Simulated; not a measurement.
Results of a calculation; reference values are marked as such.
Pu83+, configuration [Ne] 3s1 (the NIST ground configuration). Code: a radial shooting solver on a logarithmic mesh with Libxc functionals. Model: non-relativistic Kohn-Sham, PBE, spin-polarised, spherical densities, point nucleus; open shells are filled with parallel spins first (spin-orbit coupling, left out, can overturn this in heavy ions); relativity is left out, which matters for an element this heavy.

Unscreened Slater integrals over Kohn-Sham orbitals (hartree). They are taken over the spin-up orbitals.

integral,value
"F0(3s,3s)",5.8574
"F0(3s,2p)",7.6595
"G1(3s,2p)",0.82142
"F0(3s,2s)",7.4444
"G0(3s,2s)",0.64963
"F0(3s,1s)",8.7608
"G0(3s,1s)",0.48160
"F0(2p,2p)",16.290
"F2(2p,2p)",7.8416
"F0(2p,2s)",14.633
"G1(2p,2s)",8.0703
"F0(2p,1s)",21.899
"G1(2p,1s)",4.3821
"F0(2s,2s)",13.622
"F0(2s,1s)",19.033
"G0(2s,1s)",1.9273
"F0(1s,1s)",58.364

Cost: the run behind this needed 0.08 s of wall time on one thread (processor not recorded).
